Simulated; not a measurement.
Born–Oppenheimer molecular dynamics of ClFGeH₂ (5 atoms, charge 0, multiplicity 1). It starts at the highest image of a converged band. Of that band: Neighbouring images differ by up to 1.7 eV, so the band resolves the path poorly. A vibrational analysis at the climbing image gives one clearly imaginary mode, 1354i cm⁻¹: a first-order saddle point.

Computed with RKS B3LYP-D4/def2-TZVP.

```
ensemble                      : NVE (velocity Verlet)
time step                     : 0.5 fs
steps asked                   : 200
starting velocities drawn for : 300 K
seed                          : 11853
```

First frame:

```xyz
5
Properties=species:S:1:pos:R:3
Ge -0.268 0.057 0.344
H 0.983 -0.053 1.398
F 1.771 -0.039 0.366
H -0.556 1.194 -0.672
Cl -0.930 -1.706 -0.729
```

(1) How far do the bonds stretch over the last three quarters of this one trajectory? (Pairs bonded in most of those frames.)

Results:

(1) 
```json
{"bond": "Ge1–H2", "mean (Å)": "1.578", "spread (Å)": "0.107", "shortest": "1.40", "longest": "1.77"}
{"bond": "Ge1–F3", "mean (Å)": "1.820", "spread (Å)": "0.213", "shortest": "1.53", "longest": "2.13"}
{"bond": "Ge1–H4", "mean (Å)": "1.570", "spread (Å)": "0.050", "shortest": "1.48", "longest": "1.68"}
{"bond": "Ge1–Cl5", "mean (Å)": "2.149", "spread (Å)": "0.022", "shortest": "2.12", "longest": "2.19"}
```

Mean temperature of the second half: 2855 K. The conserved energy stayed within 0.62 meV per atom of its start (net change -0.61 meV per atom), so the integration is sound. The kinetic energy rose, since the run started high on the potential surface and went downhill. A run of 0.1 ps of so small a system gives no equilibrium averages. The orbitals stay closed-shell, which can raise the energy where a bond breaks towards radicals; this wasn't checked here.

The run took 3.5 min on 4 threads of Arm Neoverse V2, on a shared host, peak memory 0.27 GiB.
